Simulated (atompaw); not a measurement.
**PBE PAW (atompaw) dataset for cadmium (Cd), scalar-relativistic all-electron reference.**

| Quantity | Value |
| --- | --- |
| Element | Cd (Z = 48) |
| Generator | atompaw 4.2.0.5 |
| Type | PAW |
| Functional | PBE |
| Relativity | scalar-relativistic |
| Frozen core | [Kr] |
| Valence charge | 12 |
| Reference configuration | 4d10 5s2 5p0 |
| Partial waves | 5s (bound); 5s channel at 0.05 Ry; 5p (bound, empty); 5p channel at 4.5 Ry; 4d (bound); 4d channel at -0.5 Ry |
| Local potential | bessel scheme, radius 1.70 bohr |
| Core correction | smooth core density matched at 1.65 bohr |
| Augmentation charge | sinc compensation charge, radius 2.20 bohr; PAW radius 2.50 bohr; waves and projectors: bloechl |

All-electron outer shells of the reference configuration (PBE, scalar-relativistic, ld1.x):

| shell | level (eV) | outermost node (bohr) | outermost maximum (bohr) |
| --- | --- | --- | --- |
| 4s | -105.92 | 0.43 | 0.79 |
| 4p | -66.97 | 0.43 | 0.84 |
| 4d | -11.73 | 0.42 | 0.98 |
| 5s | -5.66 | 1.07 | 2.35 |
| 5p | -1.18 | 1.20 | 3.33 |

Q: Does this generation succeed?

A: No. atompaw 4.2.0.5 stopped with "atompaw: The overlap operator has at least one negative eigenvalue!": the overlap operator built from these waves and projectors is not positive definite.

Timing: the atompaw run behind this lasted 4 s of wall time on one thread (processor not recorded).
